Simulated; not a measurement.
## A correction line for PBE0-D4/def2-TZVPP: vertical ionisation energy

The vertical ionisation energy (cation less neutral) in eV of 7 molecular compounds of Cd: x at PBE0-D4/def2-TZVPP, y at CCSD(T)/def2-TZVPP. Shapes, held fixed at every level: PBE0-D4/def2-TZVP. Programs: an electronic-structure code.

| molecule | x (eV) | y (eV) |
| --- | --- | --- |
| C3H9CdNS (SMILES C[S][Cd][N](C)C) | 7.38 | 7.48 |
| C2H7CdNO (SMILES C[N](C)[Cd][OH]) | 7.66 | 7.75 |
| C4H10Cd (SMILES [CH3][Cd][CH](C)C) | 8.03 | 8.18 |
| Cd(NH2)Cl | 9.54 | 9.58 |
| Cd(NH2)F | 9.79 | 9.78 |
| Cd(OH)Cl | 10.53 | ? |
| CdF2 (SMILES [F][Cd][F]) | 12.59 | 13.18 |

Q: Fit y = c + s·x to the known rows and predict y for Cd(OH)Cl.

A: 
1. Means of the 6 rows: x = 9.1650, y = 9.325.
2. Σ(Δx)² = 19.001, Σ(Δx·Δy) = 20.547, so the slope is 20.547/19.001 = 1.0814.
3. Intercept: 9.325 − (1.0814) × 9.1650 = -0.586. The largest residual of the fit is 0.22.
4. Cd(OH)Cl: -0.586 + 1.0814 × 10.53 = 10.80 eV.

CCSD(T)/def2-TZVPP gives 10.81 eV, so the prediction is off by -0.01 eV, within the largest residual. Uncorrected, PBE0-D4/def2-TZVPP misses Cd(OH)Cl by -0.28 eV, and the other rows by 0.16 on average. The line removes about 95 % of this miss, partly by chance. Left out in turn, the other rows are missed by 0.24 eV on average, worse than no correction. Cations run unrestricted. For atoms past krypton def2 sets carry core potentials with scalar relativity. Outer-core shells of Cd are correlated, in sets that cover them unevenly.

Cost: 14 timed runs behind this (inputs of 3 to 15 atoms) needed 1.3 s to 10 min of wall time each (median 3.5 s), on 2 to 4 threads of AMD EPYC 7R13 or Arm Neoverse V2 (where recorded), plus one NVIDIA H100 GPU for 5 of the runs. Some hosts and some GPUs were shared, and the program was a development build.
